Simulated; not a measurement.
`BB(C)Cl` + `CN[SiH2]Cl` → `BN(C)[SiH2]Cl` + `CBCl` at 500 K and 1 bar (cleavage of the B–B bond).

Calculated with an electronic-structure code (gas phase, PBE0-D4/def2-TZVP geometries, no zero-point term in ΔE). CCSD(T)/CBS is the MP2 limit (def2-TZVPP, def2-QZVPP) plus CCSD(T) − MP2 in def2-TZVPP, frozen cores. Each species was taken in one conformer, which may not be the lowest.

```
        species  CCSD(T)/CBS energy (Eh)  H − E (kJ/mol)  S (J/(mol·K))
      `BB(C)Cl`               -550.43734           201.2          379.4
   `CN[SiH2]Cl`               -845.29269           234.9          387.1
`BN(C)[SiH2]Cl`               -870.71740           274.4          422.7
         `CBCl`               -525.07110           160.2          325.9
```

H − E and S are ideal-gas, rigid-rotor, harmonic terms from PBE0-D4/def2-TZVP, for one conformer and one mirror image of each species. 1 Eh = 2625.50 kJ/mol, R = 8.31446 J/(mol·K).

Problem. By hand: ΔE, ΔH, ΔS and ΔG.

Solution. ΔE = (-870.71740) + (-525.07110) − (-550.43734) − (-845.29269) = -0.05847 Eh = -153.5 kJ/mol. Δ(H − E) = 274.4 + 160.2 − 201.2 − 234.9 = -1.5, so ΔH = -155.0 kJ/mol. ΔS = 422.7 + 325.9 − 379.4 − 387.1 = -17.9 J/(mol·K). ΔG = -155.0 − 500 × (-17.9)/1000 = -146.1 kJ/mol.

Problem. By hand: the equilibrium constant, and the temperature at which ΔG would vanish if ΔH and ΔS stayed fixed.

Solution. log₁₀ K = −ΔG/(RT ln 10) = 15.3. ΔG = 0 at ΔH/ΔS = 8659 K, far beyond where these terms or the molecules hold.

ΔH outweighs TΔS. A doubt of 5 kJ/mol in ΔE shifts log₁₀ K by 0.5 here. Other conformers and mirror images would add mixing entropy, several J/(mol·K) or more a flexible species. Modes under 60 cm⁻¹, often nearly free rotors, make the harmonic entropy too high. These are equilibria of isolated gas molecules and say nothing of rates. Largest T1 diagnostic: 0.011 (customary marks: 0.02 for closed shells, 0.045 for open ones).

Wall-clock times of runs on species here (7 to 12 atoms): PBE0-D4/def2-TZVPP single point (4 runs), 1.9 to 3.6 s each; MP2/def2-QZVPP single point (4 runs), 9 to 27 s each; PBE0-D4/def2-TZVP relaxation (4 runs), 9 to 60 s each; CCSD(T)/def2-TZVPP single point (4 runs), 13 s to 2 min each; PBE0-D4/def2-TZVP vibrational analysis (4 runs), 52 s to 3.1 min each. They ran on 2 to 4 threads of Arm Neoverse V1 or Intel Xeon Platinum 8259CL (where recorded). Some hosts were shared with other jobs. The program was a development build.
